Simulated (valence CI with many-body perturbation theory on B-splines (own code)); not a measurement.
At78+: electric-dipole lines

Method: configuration interaction combined with many-body perturbation theory (CI+MBPT): five valence electrons over a frozen Dirac-Fock core [He], radial functions for each j: 9 s, 9 p, 8 d, 6 f, 3 g, 1 h, with the one-electron correlation potential Σ1, the two-electron term Σ2, the three-electron term Σ3, Breit, model QED; selected CI, second order for the rest (own B-spline code, finite nucleus).

No measured spectrum was set against this ion. As an estimate, large intervals hold to a few tenths of a per cent, small ones and those within an open d or f shell to about a per cent. Among the levels kept, up to 1200 cm⁻¹ of a level comes from second order outside the variational space, and about a tenth of that is noise between levels of different J, which matters for small intervals.

Lines 151 to 200 of 259 in falling wavelength, among levels below 1173.9 Ry, chosen from the strongest by gf and those to the six lowest levels. Wavelengths and rates use the calculated energies. Electric multipoles are in the length gauge, E1 and E2 with the static RPA response of the core. Weak lines are less certain than strong ones. Lines between different terms over intervals too small for the method are left out, as are lines whose strength nearly cancels. The highest levels of a list are the least certain.

Levels are named by their leading jj configuration (3d3/2^4 stands for four electrons in 3d with j = 3/2), which in mixed levels can hold well under half, so a name can repeat and another be missing. Letters in brackets count levels of one name in rising energy.

```
λ vac (nm)                               Upper                       Lower   A (s⁻¹)  S (a.u.) with core polarisation  S without
    0.1059     (2s 2p1/2^2 2p3/2 3s) J=3/2 [b]  (2s 2p1/2^2 2p3/2^2) J=5/2  3.36e+13                         7.90e-05   7.89e-05
    0.1034  (2s^2 2p1/2 2p3/2 3p3/2) J=1/2 [a]  (2s 2p1/2^2 2p3/2^2) J=1/2  9.13e+11                         9.97e-07   9.97e-07
    0.1034  (2s^2 2p1/2 2p3/2 3p3/2) J=3/2 [a]  (2s 2p1/2^2 2p3/2^2) J=1/2  8.58e+10                         1.87e-07   1.87e-07
    0.1031  (2s^2 2p1/2 2p3/2 3p3/2) J=3/2 [b]  (2s 2p1/2^2 2p3/2^2) J=1/2  1.94e+11                         4.19e-07   4.19e-07
    0.1028  (2s^2 2p1/2 2p3/2 3p3/2) J=1/2 [b]  (2s 2p1/2^2 2p3/2^2) J=1/2  1.77e+11                         1.90e-07   1.90e-07
    0.1028  (2s 2p1/2^2 2p3/2 3p1/2) J=3/2 [a]  (2s^2 2p1/2 2p3/2^2) J=1/2  1.05e+11                         2.25e-07   2.25e-07
    0.1024  (2s^2 2p1/2 2p3/2 3p3/2) J=5/2 [a]  (2s 2p1/2^2 2p3/2^2) J=5/2  7.61e+11                         2.42e-06   2.42e-06
    0.1023  (2s^2 2p1/2 2p3/2 3p3/2) J=3/2 [a]  (2s 2p1/2^2 2p3/2^2) J=5/2  3.08e+11                         6.51e-07   6.51e-07
    0.1022      (2s^2 2p1/2 2p3/2 3p3/2) J=7/2  (2s 2p1/2^2 2p3/2^2) J=5/2  3.48e+10                         1.47e-07   1.47e-07
    0.1022      (2s 2p1/2^2 2p3/2 3p1/2) J=5/2  (2s^2 2p1/2 2p3/2^2) J=5/2  1.58e+11                         5.00e-07   4.99e-07
    0.1022  (2s 2p1/2^2 2p3/2 3p1/2) J=3/2 [a]  (2s^2 2p1/2 2p3/2^2) J=5/2  5.34e+10                         1.13e-07   1.12e-07
    0.1020      (2s 2p1/2^2 2p3/2 3p1/2) J=5/2  (2s^2 2p1/2 2p3/2^2) J=3/2  2.24e+10                         7.05e-08   7.03e-08
    0.1020  (2s 2p1/2^2 2p3/2 3p1/2) J=3/2 [a]  (2s^2 2p1/2 2p3/2^2) J=3/2  1.13e+12                         2.37e-06   2.37e-06
    0.1020  (2s^2 2p1/2 2p3/2 3p3/2) J=3/2 [b]  (2s 2p1/2^2 2p3/2^2) J=5/2  1.67e+11                         3.51e-07   3.50e-07
    0.1019  (2s^2 2p1/2 2p3/2 3p3/2) J=5/2 [b]  (2s 2p1/2^2 2p3/2^2) J=5/2  1.23e+11                         3.85e-07   3.85e-07
    0.1019      (2s 2p1/2^2 2p3/2 3p1/2) J=1/2  (2s^2 2p1/2 2p3/2^2) J=1/2  1.18e+11                         1.23e-07   1.23e-07
    0.1019  (2s 2p1/2^2 2p3/2 3p1/2) J=3/2 [b]  (2s^2 2p1/2 2p3/2^2) J=1/2  2.48e+11                         5.18e-07   5.18e-07
    0.1013  (2s 2p1/2^2 2p3/2 3p1/2) J=3/2 [b]  (2s^2 2p1/2 2p3/2^2) J=5/2  5.45e+11                         1.12e-06   1.12e-06
    0.1011      (2s 2p1/2^2 2p3/2 3p1/2) J=1/2  (2s^2 2p1/2 2p3/2^2) J=3/2  1.33e+11                         1.35e-07   1.35e-07
    0.1011  (2s 2p1/2^2 2p3/2 3p1/2) J=3/2 [b]  (2s^2 2p1/2 2p3/2^2) J=3/2  3.50e+11                         7.14e-07   7.13e-07
   0.09919  (2s 2p1/2^2 2p3/2 3d3/2) J=3/2 [a]  (2s 2p1/2^2 2p3/2^2) J=1/2  1.66e+14                         3.21e-04   3.21e-04
   0.09914  (2s 2p1/2^2 2p3/2 3d3/2) J=1/2 [a]  (2s 2p1/2^2 2p3/2^2) J=1/2  9.46e+13                         9.10e-05   9.10e-05
   0.09855  (2s^2 2p1/2 2p3/2 3d3/2) J=3/2 [a]  (2s^2 2p1/2 2p3/2^2) J=1/2  1.03e+14                         1.94e-04   1.94e-04
   0.09848  (2s^2 2p1/2 2p3/2 3d3/2) J=1/2 [a]  (2s^2 2p1/2 2p3/2^2) J=1/2  1.46e+14                         1.37e-04   1.37e-04
   0.09841  (2s 2p1/2^2 2p3/2 3d3/2) J=3/2 [b]  (2s 2p1/2^2 2p3/2^2) J=3/2  1.85e+14                         3.48e-04   3.48e-04
   0.09840  (2s 2p1/2^2 2p3/2 3d3/2) J=3/2 [b]  (2s 2p1/2^2 2p3/2^2) J=1/2  4.59e+13                         8.64e-05   8.64e-05
   0.09837  (2s 2p1/2^2 2p3/2 3d3/2) J=5/2 [b]  (2s 2p1/2^2 2p3/2^2) J=3/2  6.57e+13                         1.85e-04   1.85e-04
   0.09828  (2s 2p1/2^2 2p3/2 3d3/2) J=1/2 [b]  (2s 2p1/2^2 2p3/2^2) J=3/2  2.51e+14                         2.35e-04   2.36e-04
   0.09827  (2s 2p1/2^2 2p3/2 3d3/2) J=1/2 [b]  (2s 2p1/2^2 2p3/2^2) J=1/2  2.55e+14                         2.39e-04   2.39e-04
   0.09823  (2s^2 2p1/2 2p3/2 3d3/2) J=3/2 [b]  (2s^2 2p1/2 2p3/2^2) J=1/2  1.61e+14                         3.01e-04   3.01e-04
   0.09823  (2s 2p1/2^2 2p3/2 3d3/2) J=5/2 [a]  (2s 2p1/2^2 2p3/2^2) J=5/2  2.40e+14                         6.74e-04   6.75e-04
   0.09817  (2s 2p1/2^2 2p3/2 3d3/2) J=3/2 [a]  (2s 2p1/2^2 2p3/2^2) J=5/2  4.20e+14                         7.84e-04   7.84e-04
   0.09815      (2s 2p1/2^2 2p3/2 3d3/2) J=7/2  (2s 2p1/2^2 2p3/2^2) J=5/2  7.16e+13                         2.67e-04   2.68e-04
   0.09814  (2s^2 2p1/2 2p3/2 3d3/2) J=1/2 [b]  (2s^2 2p1/2 2p3/2^2) J=1/2  1.14e+14                         1.06e-04   1.06e-04
   0.09807          (2s^2 2p1/2^2 3d3/2) J=3/2  (2s^2 2p1/2^2 2p3/2) J=3/2  4.57e+14                         8.52e-04   8.52e-04
   0.09802  (2s^2 2p1/2 2p3/2 3d3/2) J=3/2 [a]  (2s^2 2p1/2 2p3/2^2) J=5/2  7.97e+13                         1.48e-04   1.48e-04
   0.09802  (2s^2 2p1/2 2p3/2 3d3/2) J=5/2 [a]  (2s^2 2p1/2 2p3/2^2) J=5/2  2.37e+14                         6.60e-04   6.60e-04
   0.09789      (2s^2 2p1/2 2p3/2 3d3/2) J=7/2  (2s^2 2p1/2 2p3/2^2) J=5/2  8.97e+13                         3.32e-04   3.32e-04
   0.09785  (2s^2 2p1/2 2p3/2 3d3/2) J=3/2 [a]  (2s^2 2p1/2 2p3/2^2) J=3/2  2.86e+14                         5.29e-04   5.29e-04
   0.09785  (2s^2 2p1/2 2p3/2 3d3/2) J=5/2 [a]  (2s^2 2p1/2 2p3/2^2) J=3/2  9.51e+11                         2.64e-06   2.64e-06
   0.09778  (2s^2 2p1/2 2p3/2 3d3/2) J=1/2 [a]  (2s^2 2p1/2 2p3/2^2) J=3/2  2.71e+14                         2.50e-04   2.50e-04
   0.09776  (2s^2 2p1/2 2p3/2 3d3/2) J=5/2 [b]  (2s^2 2p1/2 2p3/2^2) J=5/2  3.94e+13                         1.09e-04   1.09e-04
   0.09771  (2s^2 2p1/2 2p3/2 3d3/2) J=3/2 [b]  (2s^2 2p1/2 2p3/2^2) J=5/2  3.85e+14                         7.09e-04   7.09e-04
   0.09759      (2s 2p1/2^2 2p3/2 3d5/2) J=5/2  (2s 2p1/2^2 2p3/2^2) J=3/2  3.09e+14                         8.50e-04   8.50e-04
   0.09758  (2s^2 2p1/2 2p3/2 3d3/2) J=5/2 [b]  (2s^2 2p1/2 2p3/2^2) J=3/2  9.21e+13                         2.54e-04   2.54e-04
   0.09754  (2s^2 2p1/2 2p3/2 3d3/2) J=3/2 [b]  (2s^2 2p1/2 2p3/2^2) J=3/2  1.71e+13                         3.12e-05   3.13e-05
   0.09745      (2s 2p1/2^2 2p3/2 3d5/2) J=3/2  (2s 2p1/2^2 2p3/2^2) J=3/2  1.05e+15                         1.91e-03   1.91e-03
   0.09744  (2s^2 2p1/2 2p3/2 3d3/2) J=1/2 [b]  (2s^2 2p1/2 2p3/2^2) J=3/2  2.31e+14                         2.11e-04   2.11e-04
   0.09744      (2s 2p1/2^2 2p3/2 3d5/2) J=3/2  (2s 2p1/2^2 2p3/2^2) J=1/2  9.41e+14                         1.72e-03   1.72e-03
   0.09739  (2s 2p1/2^2 2p3/2 3d3/2) J=3/2 [b]  (2s 2p1/2^2 2p3/2^2) J=5/2  9.62e+13                         1.75e-04   1.75e-04
```

Run time: the calculation behind this took 2.8 min (wall time) on one thread of Arm Neoverse V1. The host was shared, so the time is rough.
